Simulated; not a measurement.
input.yaml

```yaml
crystal:
  periodic: [false, false, false]
  atoms:
    - { symbol: Zr, position_ang: [0.0, 0.0, 0.0] }
    - { symbol: "N", position_ang: [0.0, 0.0, 2.56] }
    - { symbol: H, position_ang: [-0.877, -0.2713, 3.09] }
    - { symbol: H, position_ang: [0.877, 0.2713, 3.09] }
    - { symbol: Cl, position_ang: [2.3764, 0.0, -0.8392] }
    - { symbol: Cl, position_ang: [-1.1869, 2.0563, -0.8392] }
    - { symbol: Cl, position_ang: [-1.1869, -2.0563, -0.8392] }
    - { symbol: H, position_ang: [1.1221, -1.704, 0.6779] }
    - { symbol: H, position_ang: [0.8569, -1.3013, 1.7349] }
basis:
  gaussian: { orbitals: def2-SVP }
hamiltonian:
  xc: hf
relax:
  f_tol: 0.15
  max_steps: 25
  restrain:
    - { distance: [0, 7], at: 3.05, k: 30.0 }
    - { distance: [8, 1], at: 2.26, k: 30.0 }
    - { distance: [0, 1], at: 2.21, k: 30.0 }
    - { distance: [8, 7], at: 0.66, k: 30.0 }
```

Command:

```bash
$ dft run input.yaml --threads 2 --pin off --max-ram 3072MiB --backend cpu --events-out ev --progress --plain --runs-dir out
```

Hardware: 2 threads of AMD EPYC 9R14 (Zen 4), with other jobs on the host.

Task: Roughly how long does this run take, and how much memory?

Result: 21 s, with a peak of 0.3 GiB, for 12 ionic steps.
